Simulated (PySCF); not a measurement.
Predicted microwave data (PBE0-D3(BJ)/def2-SVP geometry optimisation, gas phase (PySCF)) for one isomer of C4H8OSi:

| Property | Result |
| --- | --- |
| Rotational constants | A = 5313, B = 1845, C = 1465 MHz |
| Dipole components | \|μa\| = 0.63 D, \|μb\| = 0.94 D, \|μc\| = 0.14 D |
| Inertial defect | -24.23 u·Å² |
| κ | -0.80 |

**Question.** Which candidate fits, each taken in the one conformer that was computed?
A. `O=C1CC[C@@H]1[SiH3]`
B. `[CH:1]#[C:2][CH2:3][SiH2:4][O:5][CH3:6]` with C2–C3–Si4–O5 179°, C3–Si4–O5–C6 -179°
C. `[SiH3:1][O:2][CH:3]=[C:4]1[CH2:5][CH2:6]1` with Si1–O2–C3–C4 179°
D. `[CH3:1][C@@H:2]1[CH:3]=[C:4]1[O:5][SiH3:6]` with C3–C4–O5–Si6 -173°
E. `[SiH3:1][O:2][C:3]1=[CH:4][CH2:5][CH2:6]1` with Si1–O2–C3–C4 1°

**Answer.** D. It is C[C@@H]1C=C1O[SiH3], an asymmetric top, point group C1. The candidates at the same level (rigid rotor, commonest isotopes):

```tsv
SMILES	A (MHz)	B (MHz)	C (MHz)	μa (D)	μb (D)	μc (D)	Δ (u·Å²)	point group	rotor
[SiH3]OC1=CCC1	9114	1594	1404	0.38	0.46	0.00	-12.47	Cs	near-prolate asymmetric top
[SiH3]OC=C1CC1	13383	1135	1075	0.24	0.72	0.02	-12.77	–	near-prolate asymmetric top
C#CC[SiH2]OC	13950	1145	1086	1.16	0.31	0.00	-12.39	near Cs	near-prolate asymmetric top
C[C@@H]1C=C1O[SiH3]	5313	1845	1465	0.63	0.94	0.14	-24.23	C1	asymmetric top
O=C1CC[C@@H]1[SiH3]	4254	2331	1710	0.54	2.64	0.23	-40.04	C1	asymmetric top
```

`[SiH3]OC=C1CC1` has A 152 % too high; `C#CC[SiH2]OC` has A 163 % too high; `O=C1CC[C@@H]1[SiH3]` has B 26 % too high; `[SiH3]OC1=CCC1` has A 72 % too high. No structure here is proved a minimum.

Run times: 5 timed runs behind this (PBE0-D3(BJ)/def2-SVP geometry optimisation; inputs of 14 atoms) took 38 to 74 s of wall time each (median 64 s), on one thread of various Arm Neoverse processors. The hosts were shared with other jobs, which can slow a run.
